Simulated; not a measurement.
One elementary step

Start structure (CH$_{6}$GeS, closed shell), relaxed at PBE0-D4/def2-TZVP:

Ge1  (-0.092, 0.757, -0.338)
S2  (2.067, 0.603, -0.878)
C3  (-0.753, -0.941, 0.350)
H4  (-0.598, -1.725, -0.392)
H5  (-0.778, 1.144, -1.658)
H6  (-0.280, 1.880, 0.700)
H7  (2.473, 0.359, 0.378)
H8  (-0.220, -1.209, 1.262)
H9  (-1.819, -0.867, 0.575)
(Å)

The step: CH₆GeS ([CH3][GeH2][SH]) → CH₄Ge ([CH2][GeH2]) + H₂S; bonds formed: S2–H4; bonds broken: Ge1–S2, C3–H4. Basis: def2-TZVPP and def2-QZVPP; cores frozen in the correlated methods. Filled d shells of the heavier atoms are correlated. The def2 sets are not built for correlating such inner shells, so the correlated values are less sure here. Extrapolation: Hartree–Fock as exp(−7.88 √X), correlation as X^−2.97. Energies below are by CCSD(T) at an estimated basis limit (MP2 extrapolated from triple and quadruple zeta, plus CCSD(T) − MP2 in triple zeta).

Task: What are the electronic barrier and the energy of the step, from the start structure to the end structure? (Judge from chemistry; the value comes from the calculation.)

Result: Computed: Barrier 319.9 kJ/mol; step energy 252.8 kJ/mol (uphill); reverse barrier, their difference, 67.0 kJ/mol. Barrier and step energy count from the start structure, the reverse barrier from the end structure.

The saddle point: One imaginary mode of 912i cm⁻¹.
```json
{"pair": "S2–H4", "start (Å)": "3.57", "saddle (Å)": "1.50", "end (Å)": "1.34"}
{"pair": "Ge1–S2", "start (Å)": "2.23", "saddle (Å)": "2.74", "end (Å)": "3.45"}
{"pair": "C3–H4", "start (Å)": "1.09", "saddle (Å)": "1.79", "end (Å)": "3.64"}
```

Zero-point energy (harmonic, PBE0-D4): ZPE is 161.9 kJ/mol at the start and 142.5 kJ/mol at the saddle, so the barrier goes from 319.9 to 300.5 kJ/mol.

First-order rate constant out of the start structure at 698 K by transition-state theory, with harmonic vibrational free energies alone and no tunnelling: ΔA‡ = 305.9 kJ/mol, so k = (kB T/h) exp(−ΔA‡/kB T) ≈ 10^-10 s⁻¹ (an order of magnitude at best: rotation, the number of equivalent paths and anharmonicity are left out).

The T1 diagnostic stays at or below 0.016. The restricted Hartree–Fock reference is unstable towards an unrestricted one at one or more of these structures.

Labels in which every atom is bracketed show which atoms are joined, not bond orders.

For scale, one of the runs: CCSD(T)/def2-TZVPP, 205 basis functions, launched by `dft run in.yaml --threads 4 --pin off --events-out ev --progress --plain --max-ram 9574MiB`. Hardware: 4 CPU threads of an Arm Neoverse V2, shared host. Wall time 49 s; peak host memory 2.5 GiB.
